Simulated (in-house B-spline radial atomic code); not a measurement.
Whole-atom quantities along the 90-electron series, configuration 1s2 2s2 2p6 3s2 3p6 3d10 4s2 4p6 4d10 4f14 5s2 5p6 5d10 5f5/2(4) 6s2 6p6. Breit and QED terms are first order and not part of the total energy; the density at the nucleus is averaged over the nuclear charge. Computed with a radial B-spline atomic code at the basis-set limit: Dirac-Hartree-Fock, jj configuration that fills j = l - 1/2 first, finite nuclei.

For ions that NIST doesn't list, the configuration is carried over from the isoelectronic series.

| ion | Z | E/Z² (Eh) | Σ<r²> (bohr²) | n(0)/Z³ (bohr⁻³) | Lamb diamagnetic shielding (ppm) | repulsion over attraction | Breit energy (eV) | vacuum polarisation (eV) |
| --- | --- | --- | --- | --- | --- | --- | --- | --- |
| No12+ | 102 | -3.5274 | 27.504 | 11.664 | 16839.1 | 0.12523 | 1459.93 | -410.44 |
| Lr13+ | 103 | ? | ? | ? | ? | ? | ? | ? |
| Rf14+ | 104 | -3.5716 | 24.817 | 12.974 | 17485.9 | 0.12246 | 1571.93 | -466.66 |
| Db15+ | 105 | -3.5941 | 23.636 | 13.732 | 17820.8 | 0.12106 | 1630.74 | -497.95 |
| Sg16+ | 106 | -3.6167 | 22.546 | 14.543 | 18163.8 | 0.11964 | 1691.5 | -531.48 |
| Bh17+ | 107 | ? | ? | ? | ? | ? | ? | ? |
| Hs18+ | 108 | ? | ? | ? | ? | ? | ? | ? |
| Mt19+ | 109 | -3.6861 | 19.726 | 17.268 | 19244.8 | 0.11535 | 1886.19 | -647.03 |
| Ds20+ | 110 | -3.7098 | 18.911 | 18.269 | 19623.8 | 0.1139 | 1955.5 | -691.09 |
| Rg21+ | 111 | -3.7338 | 18.148 | 19.432 | 20014.9 | 0.11244 | 2027.3 | -738.97 |
| Cn22+ | 112 | -3.7581 | 17.432 | 20.624 | 20416.5 | 0.11097 | 2101.54 | -790.11 |
| Fl24+ | 114 | -3.8078 | 16.126 | 23.302 | 21256.9 | 0.10801 | 2258.01 | -904.5 |
| Mc25+ | 115 | -3.8332 | 15.529 | 24.858 | 21698.2 | 0.10651 | 2340.58 | -968.84 |
| Lv26+ | 116 | -3.8591 | 14.965 | 26.454 | 22152.9 | 0.105 | 2426.07 | -1037.66 |
| Ts27+ | 117 | -3.8854 | 14.431 | 28.233 | 22624 | 0.10348 | 2514.83 | -1112.34 |
| Og28+ | 118 | -3.9122 | 13.926 | 30.154 | 23111.9 | 0.10195 | 2606.95 | -1193.01 |

Task: Fill in the row of Lr13+.

Result: E/Z² (Eh): -3.5494; Σ<r²> (bohr²): 26.101; n(0)/Z³ (bohr⁻³): 12.267; Lamb diamagnetic shielding (ppm): 17158.5; repulsion over attraction: 0.12385; Breit energy (eV): 1515; vacuum polarisation (eV): -437.46.

Task: Fill in the row of Bh17+.

Result: E/Z² (Eh): -3.6396; Σ<r²> (bohr²): 21.537; n(0)/Z³ (bohr⁻³): 15.414; Lamb diamagnetic shielding (ppm): 18515.4; repulsion over attraction: 0.11822; Breit energy (eV): 1754.29; vacuum polarisation (eV): -567.45.

Task: Fill in the row of Hs18+.

Result: E/Z² (Eh): -3.6628; Σ<r²> (bohr²): 20.599; n(0)/Z³ (bohr⁻³): 16.378; Lamb diamagnetic shielding (ppm): 18876.3; repulsion over attraction: 0.11678; Breit energy (eV): 1819.22; vacuum polarisation (eV): -606.22.

Task: With what power of Z does the column «vacuum polarisation (eV)» change over this range?

Result: A fit of the logarithm of its size against log Z from Z = 102 to 118 has slope 7.32.

Time and hardware: 16 timed runs behind this took 0.95 to 1.6 s of wall time each (median 1.4 s), on one thread (processor not recorded).
